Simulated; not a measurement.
Sm4+, 58 electrons, occupied as [Xe] 4f3.5 6p0.5 (fractional occupations, a model configuration).

Method: Dirac Kohn-Sham, B86b exchange with PBE correlation, spin-unpolarised, spherical densities, point nucleus; open shells are shared between the two j in proportion to 2j + 1; computed with a radial shooting solver on a logarithmic mesh with Libxc functionals.

Energy parts (hartree):
total: -10431.8866
kinetic: 11313.8711
electron-nucleus: -25439.3022
Hartree: 3928.7019
exchange-correlation: -235.1574

Orbitals (lengths in bohr, moments of r in powers of bohr; <r^-3> diverges for s and p1/2):
orbital,occ.,eigenvalue (hartree),<r^-3>,<r^2>,<1/r>,small-component weight
1s1/2,2,-1716.061,-,0.0007046,68.84,5.31e-02
2s1/2,2,-282.1281,-,0.01105,16.36,1.17e-02
2p1/2,2,-267.4954,-,0.008050,16.33,1.17e-02
2p3/2,4,-245.3418,8887,0.009293,14.56,1.09e-02
3s1/2,2,-63.61498,-,0.07417,5.945,3.66e-03
3p1/2,2,-57.32473,-,0.06935,5.858,3.60e-03
3p3/2,4,-52.84039,1855,0.07655,5.411,3.37e-03
3d3/2,4,-41.93961,309.1,0.06161,5.284,3.25e-03
3d5/2,6,-40.96663,277.0,0.06363,5.172,3.19e-03
4s1/2,2,-14.39899,-,0.3748,2.490,1.16e-03
4p1/2,2,-11.98014,-,0.3952,2.386,1.09e-03
4p3/2,4,-10.98023,415.1,0.4334,2.237,1.02e-03
4d3/2,4,-6.99266,58.94,0.4967,2.027,8.62e-04
4d5/2,6,-6.81126,52.22,0.5113,1.990,8.42e-04
5s1/2,2,-3.34864,-,1.972,1.008,2.80e-04
5p1/2,2,-2.63370,-,2.364,0.9126,2.35e-04
5p3/2,4,-2.46699,69.12,2.592,0.8633,2.17e-04
4f5/2,1.5,-2.14351,7.806,0.8351,1.538,5.29e-04
4f7/2,2,-2.11829,7.584,0.8493,1.525,5.23e-04
6p1/2,0.166667,-1.00228,-,11.60,0.4010,6.17e-05
6p3/2,0.333333,-0.96577,15.37,12.43,0.3860,5.84e-05

The highest occupied level is 6p3/2 at -26.280 eV. Summed over all electrons, <r^2> = 37.70 bohr^2, which gives a Langevin (diamagnetic) susceptibility term of -29.9 x 10^-6 cm^3/mol.

Run time: the calculation behind this took 0.25 s on one thread of Intel Xeon Platinum 8259CL. The host was shared with other jobs, which can slow a run.
